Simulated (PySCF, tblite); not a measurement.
Isomers of C6H7F2O (doublet state), one GFN2-xTB conformer each. Single-point energies are computed at B3LYP/pcH-1 (PySCF, gas phase, no added dispersion term), electronic only. GFN2-xTB treats the open shell by occupation alone, and not every SCF solution was tested for stability.

```
                         SMILES  GFN2-xTB relative energy (kJ/mol)
F[C@@H]1C[C@H](F)[C]2O[C@@H]2C1                                0.0
            FC(F)OC12C[C](C1)C2                              136.3
        [H]/[C]=C(CF)/C(=C\F)CO                              174.3
```

Conformers: `[F:1][C@@H:2]1[CH2:3][C@H:4]([F:5])[C:6]2[O:7][C@@H:8]2[CH2:9]1` (doublet state) with F1–C2–C3–C4 172°, C2–C3–C4–F5 173°, C3–C4–C6–O7 50°, C4–C6–O7–C8 -114°; `[F:1][CH:2]([F:3])[O:4][C:5]12[CH2:6][C:7]([CH2:8]1)[CH2:9]2` (doublet state) with F1–C2–O4–C5 170°, C2–O4–C5–C6 75°; `[H]/[C:1]=[C:2]([CH2:3][F:4])/[C:5](=[CH:6]\[F:7])[CH2:8][OH:9]` (doublet state) with C1–C2–C3–F4 3°, C1–C2–C5–C6 173°, C2–C5–C8–O9 154°, C5–C8–O9–H -63°.

**Question.** What does B3LYP/pcH-1 give for the same structures?

**Answer.** 
| SMILES | B3LYP/pcH-1 E (Eh) | B3LYP/pcH-1 (kJ/mol) | GFN2-xTB (kJ/mol) | point group |
| --- | --- | --- | --- | --- |
| F[C@@H]1C[C@H](F)[C]2O[C@@H]2C1 | -507.67623 | 0.0 | 0.0 | C1 |
| [H]/[C]=C(CF)/C(=C\F)CO | -507.64481 | 82.5 | 174.3 | C1 |
| FC(F)OC12C[C](C1)C2 | -507.62575 | 132.5 | 136.3 | C1 |

Both levels put the same isomer lowest; measured from each level's own lowest isomer, the values differ by up to 91.8 kJ/mol ([H]/[C]=C(CF)/C(=C\F)CO: 174.3 against 82.5). As drawn, the lowest has a three-membered ring, which the highest lacks; the highest has a four-membered ring and two fluorines on one carbon, which the lowest lacks.

**Question.** What happens when harmonic zero-point energies from GFN2-xTB frequencies are added?

**Answer.** 
```csv
SMILES,ZPE (kJ/mol),electronic (kJ/mol),with ZPE (kJ/mol)
F[C@@H]1C[C@H](F)[C]2O[C@@H]2C1,314.6,0.0,0.0
[H]/[C]=C(CF)/C(=C\F)CO,297.7,82.5,65.6
FC(F)OC12C[C](C1)C2,310.7,132.5,128.6
```

The zero-point energies span 16.9 kJ/mol. The order is unchanged.

Wall time of the runs with 16 atoms in the input: PySCF (3 runs), 75 s to 3.4 min each. They ran on one thread of various Arm Neoverse and Intel Xeon processors. The hosts were shared, so the times are rough.
